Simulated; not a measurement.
A set of 12 reactions (redistribution), with CCSD(T)/CBS values in kJ/mol:

```csv
reaction,ΔE
`O[Si](O)(O)F` + `CO[SiH2]B(O)F` → `CO[SiH2][Si](O)(O)F` + `OB(O)F`,-9.8
`[SiH3]/C=[CH]\[GaH2]` + `BOCF` → `B[O][GaH2]` + `FC/C=C/[SiH3]`,-96.4
`[F][In]([Cl])[SeH]` + `C[BH][AlH2]` → `[CH3][In]([Cl])[SeH]` + `F[BH][AlH2]`,-72.0
`[GaH2][CH2][GeH3]` + `NC(F)[SiH2]Cl` → `F[CH]([GaH2])[SiH2]Cl` + `N[CH2][GeH3]`,73.1
`C[SiH](O)[O][GeH2][OH]` + `C[CH2][GeH3]` → `O[SiH2][O][GeH2][OH]` + `C[CH2][GeH2][CH3]`,26.9
`B[SiH](C)CF` + `B[SiH2]N` → `B[SiH](B)CF` + `C[SiH2]N`,-11.3
`C[NH][GeH2][NH]C` + `F[SiH2][SiH3]` → `C[NH][GeH2][SiH3]` + `CN[SiH2]F`,-79.6
`[F][In]([SH])[Br]` + `CO[SiH](N)O` → `C[O][In]([F])[SH]` + `N[SiH](O)Br`,116.0
`FC[NH][AlH][SH]` + `CC[SiH2]C` → `C[CH2][AlH][SH]` + `C[SiH2]NCF`,42.8
`[F][W](=[S])(=[S])[Cl]` + `[SiH3][NH][AlH][SiH2]Cl` → `[S]=[W](=[S])([Cl])[Cl]` + `F[SiH2][AlH][NH][SiH3]`,-39.5
`O[SiH]([SiH3])Cl` + `CO[SiH](C)O` → `C[Si@@H](O)O[Si@H](O)Cl` + `C[SiH3]`,-245.7
`[CH3][AlH][B](C)F` + `[CH3][AlH][CH2][GeH3]` → `[CH3][AlH][B](F)[GeH3]` + `C[CH2][AlH][CH3]`,83.0
```

Computed with an electronic-structure code on PBE0-D4/def2-TZVP structures; ΔE is electronic, products minus reactants. CCSD(T)/CBS is the MP2 limit (def2-TZVPP, def2-QZVPP) plus CCSD(T) − MP2 in def2-TZVPP, frozen cores. This one scheme is used for every species. Double bonds are as drawn, so ΔE can hold a change between cis and trans. DFT in def2-TZVPP. B3LYP here is the variant with VWN-RPA as its local correlation; programs differ in this. def2 core potentials past Kr. For Br, Ga, Ge, In, Se, W outer-core shells are correlated without core-valence functions, which leaves a few kJ/mol of doubt a bond. Scalar relativity is left out up to krypton. Each species was taken in one conformer, which may not be the lowest.

(1) Give the mean, mean absolute and largest difference (level minus CCSD(T)/CBS, kJ/mol) for: r2SCAN-D4, ωB97X-V, ωB97M-V, PBE, r2SCAN, PBE0, B3LYP, MP2/def2-TZVPP, SCS-MP2/def2-TZVPP, CCSD/def2-TZVPP, CCSD(T)/def2-TZVPP, HF/def2-QZVPP, HF/CBS(def2), MP2/CBS(def2). (An estimate is asked.)

The largest T1 diagnostic in the set is 0.022, for `[F][W](=[S])(=[S])[Cl]` (customary mark 0.02).

CCSD(T)/CBS is a level of theory with its own doubt, and the functionals carry their triple-zeta basis error, so these figures describe this set and don't rank the functionals.

Results:

(1) The program gave:
```
             level  mean  mean absolute  largest
         r2SCAN-D4   2.0            4.2     13.8
           ωB97X-V   2.7            4.4     16.9
           ωB97M-V   1.2            3.3     13.5
               PBE   2.1            7.6     32.2
            r2SCAN   2.1            4.3     13.6
              PBE0   2.2            4.6     20.8
             B3LYP   0.3            5.1     15.4
    MP2/def2-TZVPP  -2.9            5.9    -20.2
SCS-MP2/def2-TZVPP  -2.2            4.9    -14.2
   CCSD/def2-TZVPP   0.1            2.7      8.1
CCSD(T)/def2-TZVPP   0.1            1.8     -7.2
     HF/def2-QZVPP   1.0            7.7     31.4
      HF/CBS(def2)   1.0            7.7     31.4
     MP2/CBS(def2)  -3.0            5.2    -20.5
```

Wall-clock times of runs on species here (5 to 15 atoms): PBE0-D4/def2-TZVPP single point (48 runs), 0.7 to 14 s each on 2 to 4 threads, plus one NVIDIA H100 GPU for 5 of the runs; B97M-V/def2-TZVPP single point (31 runs), 2.5 to 26 s each on 2 to 4 threads; wB97M-V/def2-TZVPP single point (48 runs), 2.7 to 39 s each on 2 to 4 threads, plus one NVIDIA H100 GPU for 5 of the runs; MP2/def2-QZVPP single point (46 runs), 3.3 to 55 s each on 2 to 4 threads, plus one NVIDIA H100 GPU for 6 of the runs; PBE0-D4/def2-TZVP relaxation (48 runs), 2.9 s to 3.7 min each on 2 to 4 threads, plus one NVIDIA H100 GPU for 6 of the runs; PBE0-D4/def2-TZVP vibrational analysis (31 runs), 18 s to 6.4 min each on 2 to 4 threads. They ran on various AMD EPYC, Arm Neoverse and Intel Xeon processors (where recorded). Some hosts and some GPUs were shared, so the times are rough. The program was a development build.
